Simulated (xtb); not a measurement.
Cl2Ni, singlet, geometry from GFN2-xTB of the parent state (such geometries of metal compounds can be far from the true shape).

Input for xtb:
```
$ xtb mol.xyz --gfn 1 --chrg 0 --uhf 0 --json

# file mol.xyz
3

Ni     0.00000000     0.00000000     0.00000000
Cl     0.00000000     0.00000000     1.93482584
Cl    -0.00000000    -0.00000000    -1.93482584
```

What does this run give for the partial charges in atom order, HOMO-LUMO gap, dipole moment?


| Quantity | Result |
|---|---|
| partial charges in atom order | Ni1 0.19, Cl2 -0.10, Cl3 -0.10 |
| HOMO-LUMO gap | 0.00 eV |
| dipole moment | 0.00 D |

The zero gap comes from the forced singlet: two electrons are spread evenly over a degenerate pair of orbitals, with an occupation of 1 each. This is no true closed shell, and the ground state of NiCl2 is a triplet, so the gap says nothing about the molecule's real excitation energies.
